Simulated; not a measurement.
Values are calculated unless marked as measured or tabulated.
Task: Pa, configuration [Rn] 5f2 6d1 7s2. Level of theory: scalar-relativistic Kohn-Sham, LDA (Slater exchange, Perdew-Wang correlation), spin-polarised, spherical densities, finite nucleus; open shells are filled with parallel spins first (spin-orbit coupling, left out, can overturn this in heavy ions); Fermi nuclear charge, rms radius 5.6995 fm (a radial shooting solver on a logarithmic mesh with Libxc functionals). Some entries of the table are withheld. Estimate them.

| orbital | occ. | eigenvalue (hartree) | r(max) (bohr) | <1/r> (bohr^-1) |
|---|---|---|---|---|
| 1s down | 1 | -4145.495 | 0.008298 | 120.1 |
| 1s up | 1 | -4145.495 | 0.008298 | 120.1 |
| 2s up | 1 | -772.0055 | 0.04917 | 28.31 |
| 2s down | 1 | -772.0048 | 0.04917 | 28.31 |
| 2p up | 3 | -644.4887 | 0.04185 | 23.81 |
| 2p down | 3 | -644.4882 | 0.04185 | 23.81 |
| 3s up | 1 | -194.1597 | 0.1391 | 10.45 |
| 3s down | 1 | -194.1542 | 0.1391 | 10.45 |
| 3p up | 3 | -158.6413 | 0.1415 | 9.178 |
| 3p down | 3 | -158.6357 | 0.1415 | 9.178 |
| 3d up | 5 | -127.1374 | 0.1155 | 8.529 |
| 3d down | 5 | -127.1327 | 0.1155 | 8.529 |
| 4s up | 1 | -49.06117 | 0.3098 | 4.558 |
| 4s down | 1 | -49.05675 | 0.3098 | 4.557 |
| 4p up | 3 | -37.44371 | 0.3306 | 4.021 |
| 4p down | 3 | -37.43961 | 0.3306 | 4.021 |
| 4d up | 5 | -25.53184 | 0.3338 | 3.632 |
| 4d down | 5 | -25.52737 | 0.3338 | 3.632 |
| 4f up | 7 | -12.83174 | 0.2904 | 3.287 |
| 4f down | 7 | -12.82556 | 0.2904 | 3.287 |
| 5s up | 1 | -10.82048 | 0.6461 | 2.047 |
| 5s down | 1 | -10.80003 | 0.6458 | 2.049 |
| 5p up | 3 | -7.24402 | 0.7178 | 1.767 |
| 5p down | 3 | -7.21763 | 0.7174 | 1.769 |
| 5d up | 5 | -3.43508 | 0.8159 | 1.457 |
| 5d down | 5 | -3.40163 | 0.8150 | 1.459 |
| 6s up | 1 | -1.70031 | 1.381 | 0.8730 |
| 6s down | 1 | -1.65771 | 1.381 | 0.8724 |
| 6p up | 3 | -0.84357 | 1.651 | (1) |
| 6p down | 3 | -0.80363 | 1.652 | (2) |
| 7s up | 1 | -0.16581 | 3.497 | 0.3090 |
| 7s down | 1 | -0.14745 | 3.577 | 0.2985 |
| 5f up | 2 | -0.10725 | 1.115 | 0.8540 |
| 6d up | 1 | -0.10246 | 2.465 | 0.3980 |
| 6d down | 0 | -0.07644 | 2.511 | 0.3792 |
| 5f down | 0 | -0.06757 | 1.112 | 0.8472 |

Result: 
(1) 6p up <1/r> (bohr^-1): 0.6942
(2) 6p down <1/r> (bohr^-1): 0.6920

Run time: the run behind this took 1.9 s (wall time) on one thread (processor not recorded).
